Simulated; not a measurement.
Pd3H2⁻. Total charge -1; doublet. Geometry relaxed at PBE-D4/def2-TZVPD.

```xyz
5

Pd    0.6364   -0.5324    0.3590
Pd   -0.4529    0.9793   -1.6509
Pd   -1.8135    0.1180    0.3582
H     0.6983   -1.3837    1.7254
H     0.9317    0.8188   -0.7917
```

In the def2 sets Pd takes a core potential; there is no spin–orbit coupling. Another isomer (doublet) lies 0.03 eV lower at PBE0-D4/def2-TZVPD.

Q: Estimate the harmonic wavenumbers at UKS PBE-D4/def2-TZVPD (unscaled). Is this a minimum?

A: 83i, 127, 155, 206, 275, 368, 1018, 1515, 1776 cm⁻¹. No: 1 imaginary mode, a saddle point. Zero-point energy 32.5 kJ/mol. Run time 54 s (4 threads of Arm Neoverse V1 on a shared host).
